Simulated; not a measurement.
Cost and error against full CI for BeH2 (multiplicity 1, 24 basis functions): one start relaxed (with any descent from a saddle) and its vibrations computed at each level with the program in cc-pVDZ; no orbitals frozen. Costs are ratios of processor time on one shared machine, given to one figure, and levels within a factor of 2 count as equal; they include the program's searches for a lower electronic state, finite-difference vibrations and, for the cheapest levels, a share of start-up time; FCI started from a pre-relaxed geometry, so its cost is a lower bound. The cheapest run took about 5 core-seconds; the ratios of the correlated levels grow steeply with the size of the molecule.

End geometry at FCI (restricted):

```xyz
3

Be    -0.0001     0.0002     0.0002
H      0.5417    -0.7371     0.9772
H     -0.5415     0.7369    -0.9774
```
Charge 0, spin multiplicity 1.

```json
[
 {"level": "HF", "relative cost": "1", "geometry steps": "4", "largest bond-length error (Å)": "0.000", "mean absolute wavenumber error, modes matched by rank (cm⁻¹)": "36"},
 {"level": "MP2", "relative cost": "1", "geometry steps": "4", "largest bond-length error (Å)": "0.002", "mean absolute wavenumber error, modes matched by rank (cm⁻¹)": "22"},
 {"level": "B3LYP (VWN5)", "relative cost": "2", "geometry steps": "4", "largest bond-length error (Å)": "0.004", "mean absolute wavenumber error, modes matched by rank (cm⁻¹)": "16"},
 {"level": "CCSD(T)", "relative cost": "2", "geometry steps": "4", "largest bond-length error (Å)": "0.000", "mean absolute wavenumber error, modes matched by rank (cm⁻¹)": "1"},
 {"level": "FCI", "relative cost": "30", "geometry steps": "1", "largest bond-length error (Å)": "zero by definition", "mean absolute wavenumber error, modes matched by rank (cm⁻¹)": "zero by definition"}
]
```

FCI costs about 30 times the cheapest level here. Below it, the mean wavenumber error runs from 1 cm⁻¹ (CCSD(T)) to 36 cm⁻¹ (HF).

Full CI is exact within this basis, and small bases are far from the limit.

FCI: Full CI is exact only within this basis, and gives the lowest state of the symmetry of its starting determinant.
